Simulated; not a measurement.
Kinetic energies: the exact non-interacting value of the Kohn-Sham orbitals and orbital-free approximations, as 100 (|E| - |E exact|)/|E exact|, negative where the magnitude is too small. Species: Lu+ [Xe] 4f14 6s2; P [Ne] 3s2 3p3; N4+ [He] 2s1; Yb [Xe] 4f14 6s2; Cn [Rn] 5f14 6d10 7s2. Method: non-relativistic Kohn-Sham, PBE, spin-polarised, spherical densities, point nucleus; computed with a radial shooting solver on a logarithmic mesh with Libxc functionals. Every spin shell is full or empty, so the densities are truly spherical. Functionals are evaluated on that one density, not self-consistently.

| functional | Lu+ | P | N4+ | Yb | Cn |
|---|---|---|---|---|---|
| exact (hartree) | 13851.6 | 340.654 | 48.2656 | 13391.6 | 40936.4 |
| Thomas-Fermi | -4.86 | -7.37 | -9.93 | -4.89 | -4.13 |
| von Weizsacker | -63.10 | -38.08 | -5.86 | -62.92 | -68.40 |
| TF + vW | +32.04 | +54.55 | +84.21 | +32.19 | +27.46 |
| TF + vW/9 | -0.76 | -0.49 | +0.53 | -0.77 | -0.62 |
| LC94 | -0.05 | +0.19 | +0.34 | -0.05 | +0.04 |
| APBEK | -0.01 | +0.33 | +0.29 | -0.02 | +0.05 |
| revAPBEK | +0.13 | +0.70 | +1.12 | +0.13 | +0.17 |
| Perdew 92 | -0.75 | -0.48 | +0.55 | -0.76 | -0.61 |
| Thakkar | -0.80 | 0.00 | +0.54 | -0.81 | -0.86 |
| LKT | +16.61 | +31.39 | +55.62 | +16.70 | +14.03 |
| PG1 | +12.95 | +25.48 | +48.32 | +13.02 | +10.90 |
| DePristo-Kress | -0.25 | +0.08 | -0.11 | -0.26 | -0.20 |
| Ernzerhof | -0.54 | +0.16 | +3.32 | -0.54 | -0.45 |

Cost: 5 timed runs behind this took 0.07 to 0.35 s of wall time each (median 0.27 s), on one thread (processor not recorded).
